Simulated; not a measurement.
Species: O4+. Configuration: [He] 2s1 3d1 (not the ground configuration).

Calculated with a radial shooting solver on a logarithmic mesh with Libxc functionals: scalar-relativistic Kohn-Sham, SCAN, spin-polarised, spherical densities, finite nucleus; open shells are filled with parallel spins first; meta-GGA in the generalised Kohn-Sham scheme; Fermi nuclear charge, rms radius 2.6991 fm.

Energy parts (eV):
total: -1787.976
kinetic: 1788.730
electron-nucleus: -3824.432
Hartree: 402.483
exchange-correlation: -154.757

Orbitals (lengths in bohr, moments of r in powers of bohr; r(max) is where P^2 peaks; r(90%) holds 90 % of the orbital's charge):
orbital  occ.  eigenvalue (eV)  r(max)  r(90%)     <r^4>
1s up       1        -645.4240  0.1287   0.353  0.007174
1s down     1        -643.9928  0.1290   0.353  0.007100
2s up       1        -114.9435  0.7681    1.39     1.540
3d up       1         -34.1017   1.696    3.04     34.88

The highest occupied level is 3d up at -34.102 eV. Spin moment in Bohr magnetons: 2. The spin density at the nucleus is 13.88 e/bohr^3 (1s 0.60, 2s 13.27). Summed over all electrons, <r^2> = 5.664 bohr^2, which gives a Langevin (diamagnetic) susceptibility term of -4.49 x 10^-6 cm^3/mol. The electron density at the nucleus is 320.8 e/bohr^3 (large components only). The density falls to 0.001 e/bohr^3 at r = 3.22 bohr.

Run on one thread of a shared host, so times are rough (Arm Neoverse N1): 0.36 s of CPU time, 0.36 s wall, 48 iterations on 2189 mesh points.

Empty levels of this run are not shown, since the potential may be unsettled where no density lies.
